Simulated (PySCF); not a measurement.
Isomers C$_{6}$H$_{10}$O:

A. `C=C[C@]1(C)CCO1`
B. SMILES C=C/C(=C/C)OC
C. `C1CC(=O)CCC1`
D. `COC1C(C)=C1C`

Spectrum 1. $^{13}$C{$^{1}$H} NMR (computed): δ 213.6 (C), 45.6 (CH2), 32.3 (CH2), 29.8 (CH2).

Spectrum 2. $^{13}$C{$^{1}$H} NMR (computed): δ 164.5 (C), 139.2 (CH), 127.0 (CH), 119.2 (CH2), 59.5 (CH3), 14.5 (CH3).

Spectrum 3. $^{13}$C{$^{1}$H} NMR (computed): δ 128.2 (C), 60.3 (CH), 59.2 (CH3), 12.3 (CH3).

Spectrum 4. $^{13}$C{$^{1}$H} NMR (computed): δ 152.0 (CH), 117.6 (CH2), 86.8 (C), 64.9 (CH2), 35.1 (CH2), 31.1 (CH3).

- J couplings at B3LYP/pcJ-1 (spin–dipole term left out of most H,H and C,H couplings)
- NMR shieldings at PBE0/pcSseg-1/GIAO
- geometry: GFN2-xTB
- run in PySCF 2.14
- no solvent, non-relativistic, a single conformation, one averaged value for each set of equivalent atoms

References, each an isolated molecule treated in the same way: $^{13}$C (σref 186.93) vs TMS. Shifts are as computed. Against solution values, carbons near 30 ppm lie about +3 ppm off and those near 130 ppm about +5 ppm. Of 1211 compounds with measured shifts, 218 miss one by over three times the rms of a fit or turn the order of signals round; such compounds aren't used in these exercises.

Q: Match each spectrum to its structure.

A: 1–C, 2–B, 3–D, 4–A.

- Spectrum 1 (C): 4 $^{13}$C signals; δC 213.6 is a ketone carbonyl carbon; δC 45.6 is an sp3 CH2 α to a carbonyl.
- Spectrum 2 (B): 6 $^{13}$C signals; δC 164.5 is an alkene carbon bearing oxygen; δC 139.2 is an alkene CH.
- Spectrum 3 (D): 4 $^{13}$C signals; δC 128.2 is a fully substituted alkene carbon; δC 60.3 is a three-membered-ring carbon.
- Spectrum 4 (A): 6 $^{13}$C signals; δC 152.0 is an alkene CH; δC 117.6 is a terminal =CH2 carbon.

Wall time of the runs with 17 atoms in the input: PBE0/pcSseg-1 NMR shielding (4 runs), 18 to 33 s each; B3LYP/pcJ-1 indirect spin-spin coupling, 78 s. They ran on one thread of Arm Neoverse V1 or Arm Neoverse V2 (where recorded). This isn't a like-for-like benchmark. Some hosts were shared with other jobs.
